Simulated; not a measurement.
Results of a calculation; reference values are marked as such.
Coulomb parameter of the 5f shell of the nobelium ion No3+ in the model configuration [Rn] 5f11 7p2, as a second difference U = [E(n + 0.5) + E(n - 0.5) - 2 E(n)] / (0.5)^2 with all orbitals relaxed. "Bare": the charge of the atom changes with n. "Screened": the 7p shell takes up the change at fixed total charge, which measures U(5f,5f) + U(7p,7p) - 2 U(5f,7p). Code: a radial shooting solver on a logarithmic mesh with Libxc functionals. Model: scalar-relativistic Kohn-Sham, r2SCAN, spin-unpolarised, spherical densities, finite nucleus; meta-GGA in the generalised Kohn-Sham scheme; Fermi nuclear charge, rms radius 5.9 fm (estimated from 0.836 A^(1/3) + 0.57 fm). Estimate both.

Answer. U(bare) = 17.552 eV, U(screened by 7p) = 7.306 eV, against the Slater integral F0(5f,5f) = 25.997 eV with frozen orbitals.

Cost: 5 timed runs behind this took 0.12 to 0.17 s of wall time each (median 0.14 s), on one thread (processor not recorded).
